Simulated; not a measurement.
The numbers below are computed, except where a source is named.
Cm42+, configuration [Kr] 4d10 4f8.

Code: a radial shooting solver on a logarithmic mesh with Libxc functionals. Model: scalar-relativistic Kohn-Sham, SCAN, spin-polarised, spherical densities, finite nucleus; open shells are filled with parallel spins first (spin-orbit coupling, left out, can overturn this in heavy ions); meta-GGA in the generalised Kohn-Sham scheme; Fermi nuclear charge, rms radius 5.8153 fm.

Energy parts (Ry):
| part | energy |
|---|---|
| total | -60348.8806 |
| kinetic | 72586.0783 |
| electron-nucleus | -147191.6939 |
| Hartree | 15143.9883 |
| exchange-correlation | -887.2533 |

Orbitals (lengths in bohr, moments of r in powers of bohr):
orbital	occ.	eigenvalue (Ry)	<r>
1s up	1	-9593.282	0.01280
1s down	1	-9593.284	0.01280
2s up	1	-1926.086	0.05367
2s down	1	-1926.034	0.05367
2p up	3	-1598.169	0.05062
2p down	3	-1598.121	0.05062
3s up	1	-584.0525	0.1382
3s down	1	-583.3450	0.1380
3p up	3	-493.3895	0.1432
3p down	3	-492.5676	0.1430
3d up	5	-419.9696	0.1305
3d down	5	-419.2691	0.1303
4s up	1	-234.8009	0.2899
4s down	1	-233.5357	0.2904
4p up	3	-203.7464	0.3096
4p down	3	-202.5781	0.3103
4d up	5	-174.9811	0.3139
4d down	5	-173.7853	0.3148
4f up	7	-146.9878	0.2946
4f down	1	-145.5548	0.2958

The highest occupied level is 4f down at -1980.4 eV. For comparison, the ionisation energy in NIST's Atomic Spectra Database is 1980 eV (theoretical). In exact Kohn-Sham theory the highest level is minus the ionisation energy, but local and semilocal functionals leave it too shallow, through self-interaction and a potential that decays too fast; potentials with the right tail come closer. The electron density at the nucleus is 9.63e+06 e/bohr^3 (large components only). Summed over all electrons, <r^2> = 3.177 bohr^2, which gives a Langevin (diamagnetic) susceptibility term of -2.52 x 10^-6 cm^3/mol. The spin density at the nucleus is -183.0 e/bohr^3 (1s -0.1, 2s -54.6, 3s -409.3, 4s 280.9).

Cost: the run behind this took 0.2 s (wall time) on one thread (processor not recorded).
